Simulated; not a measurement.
`O=C=NB(Cl)Cl` + H–F → `O=C=NB(F)Cl` + HCl at 500 K and 1 bar (ligand exchange at a B–Cl bond).

Gas-phase electronic energies from the program, PBE0-D4/def2-TZVP geometries. CBS: MP2 limit from def2 TZ/QZ plus the TZ coupled-cluster correction, frozen cores. This one scheme is used for every species. Each species was taken in one conformer, which may not be the lowest.

```csv
species,CCSD(T)/CBS energy (Eh),H − E (kJ/mol),S (J/(mol·K))
`O=C=NB(Cl)Cl`,-1112.39409,91.9,394.4
H–F,-100.39570,39.4,188.7
`O=C=NB(F)Cl`,-752.42964,94.5,379.1
HCl,-460.38127,32.5,201.9
```

H − E and S are ideal-gas, rigid-rotor, harmonic terms from PBE0-D4/def2-TZVP, for one conformer and one mirror image of each species. 1 Eh = 2625.50 kJ/mol, R = 8.31446 J/(mol·K).

Task: By hand: ΔE, ΔH, ΔS and ΔG.

Result: ΔE = (-752.42964) + (-460.38127) − (-1112.39409) − (-100.39570) = -0.02112 Eh = -55.5 kJ/mol. Δ(H − E) = 94.5 + 32.5 − 91.9 − 39.4 = -4.3, so ΔH = -59.8 kJ/mol. ΔS = 379.1 + 201.9 − 394.4 − 188.7 = -2.1 J/(mol·K). ΔG = -59.8 − 500 × (-2.1)/1000 = -58.8 kJ/mol.

Task: By hand: the equilibrium constant, and the temperature at which ΔG would vanish if ΔH and ΔS stayed fixed.

Result: log₁₀ K = −ΔG/(RT ln 10) = 6.1. ΔG = 0 at ΔH/ΔS = 28476 K, far beyond where these terms or the molecules hold.

The number of gas molecules stays the same, so ΔS is small and ΔH decides. A doubt of 5 kJ/mol in ΔE shifts log₁₀ K by 0.5 here. Other conformers and mirror images would add mixing entropy, several J/(mol·K) or more a flexible species. Modes under 60 cm⁻¹, often nearly free rotors, make the harmonic entropy too high. These are equilibria of isolated gas molecules and say nothing of rates. Largest T1 diagnostic: 0.015 (customary marks: 0.02 for closed shells, 0.045 for open ones).

Wall-clock times of runs on species here (2 to 6 atoms): PBE0-D4/def2-TZVP relaxation (4 runs), 0.65 to 94 s each; PBE0-D4/def2-TZVP vibrational analysis (4 runs), 1.2 s to 3.2 min each. They ran on 2 to 4 threads of Arm Neoverse V2 (where recorded). Some hosts were shared, so the times are rough. The program was a development build.
